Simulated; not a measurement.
All-electron atom: Lr9+ in [Rn] 5f8.

All-electron calculation, non-relativistic Kohn-Sham, LB94 model potential, spin-polarised, spherical densities, point nucleus; open shells are filled with parallel spins first (spin-orbit coupling, left out, can overturn this in heavy ions); relativity is left out, which matters for an element this heavy. Program: a radial shooting solver on a logarithmic mesh with Libxc functionals.

Energy parts (Ry):
| part | energy |
|---|---|
| kinetic | 67173.2214 |
| electron-nucleus | -158208.8241 |
| Hartree | 24996.5894 |
(The LB94 potential has no energy functional, so no total or exchange-correlation energy is given.)

Orbitals (lengths in bohr, moments of r in powers of bohr):
orbital  occ.  eigenvalue (Ry)       <r^4>
1s up       1        -9366.844   2.071e-07
1s down     1        -9366.844   2.071e-07
2s up       1        -1673.771  0.00003179
2s down     1        -1673.777  0.00003179
2p up       3        -1626.620  0.00001955
2p down     3        -1626.625  0.00001955
3s up       1        -447.5743   0.0009847
3s down     1        -447.5094   0.0009843
3p up       3        -423.7406   0.0008435
3p down     3        -423.6860   0.0008432
3d up       5        -379.0151   0.0005251
3d down     5        -378.9856   0.0005248
4s up       1        -129.1177     0.01748
4s down     1        -129.1010     0.01749
4p up       3        -117.6176     0.01751
4p down     3        -117.5961     0.01753
4d up       5        -96.02336     0.01708
4d down     5        -95.98797     0.01710
4f up       7        -65.78241     0.01477
4f down     7        -65.71851     0.01480
5s up       1        -37.96764      0.2648
5s down     1        -37.80205      0.2624
5p up       3        -33.15571      0.3033
5p down     3        -32.97812      0.3002
5d up       5        -24.50347      0.4177
5d down     5        -24.30188      0.4127
5f up       7        -13.74925      0.9081
5f down     1        -13.51289      0.9041
6s up       1        -13.60094       4.160
6s down     1        -13.36575       4.292
6p up       3        -11.90738       5.415
6p down     3        -11.69724       5.627

The highest occupied level is 6p down at -159.15 eV. The density falls to 0.001 e/bohr^3 at r = 2.73 bohr. Summed over all electrons, <r^2> = 34.24 bohr^2, which gives a Langevin (diamagnetic) susceptibility term of -27.1 x 10^-6 cm^3/mol. Spin moment in Bohr magnetons: 6.

Run time: the run behind this took 0.28 s of wall time on one thread (processor not recorded).
